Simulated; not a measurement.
The numbers below are computed, except where a source is named.
Question: Isoelectronic series with 42 electrons, all held in the configuration [Kr] 4d5 5s1, which need not be the ground one along the series. Level of theory: Dirac Kohn-Sham, PBEsol, spin-unpolarised, spherical densities, point nucleus; open shells fill j = l - 1/2 first (a radial shooting solver on a logarithmic mesh with Libxc functionals). Total energies (hartree) and orbital eigenvalues (hartree):

| ion | E (hartree) | 4d5/2 | 4d3/2 | 5s1/2 |
|---|---|---|---|---|
| Mo | -4047.03455 | -0.13320 | -0.14066 | -0.15064 |
| Ag5+ | -5307.07591 | -3.00555 | -3.03562 | -2.12203 |
| Te10+ | -6760.12950 | -7.82305 | -7.89387 | -5.38733 |
| La15+ | -8411.0060 | -14.33315 | -14.47003 | -9.81291 |
| Sm20+ | -10266.1841 | -22.47314 | -22.70969 | -15.38087 |
| Ho25+ | -12333.6387 | -32.21743 | -32.59686 | -22.10230 |
| Hf30+ | -14623.0357 | -43.55430 | -44.13071 | -30.00356 |
| Ir35+ | -17146.0867 | -56.47869 | -57.31849 | -39.12291 |
| Pb40+ | -19917.0730 | -70.98924 | -72.17264 | -49.51032 |
| Fr45+ | -22953.6019 | -87.08680 | -88.70937 | -61.22901 |
| U50+ | -26277.7160 | -104.7735 | -106.9479 | -74.35846 |
| No60+ | -33910.0996 | -144.9256 | -148.6183 | -105.2816 |
| Bh65+ | -38305.4009 | -167.3958 | -172.0979 | -123.3769 |
| Cn70+ | -43174.6377 | -191.4626 | -197.3724 | -143.5215 |
| Ts75+ | -48625.4156 | -217.1215 | -224.4628 | -166.0588 |

Estimate the row of Bk55+.

Answer: E (hartree) -29917.5735; 4d5/2 -124.0522; 4d3/2 -126.9097; 5s1/2 -88.99941.

Time and hardware: 16 timed runs behind this needed 0.13 to 0.15 s of wall time each (median 0.14 s), on one thread (processor not recorded).
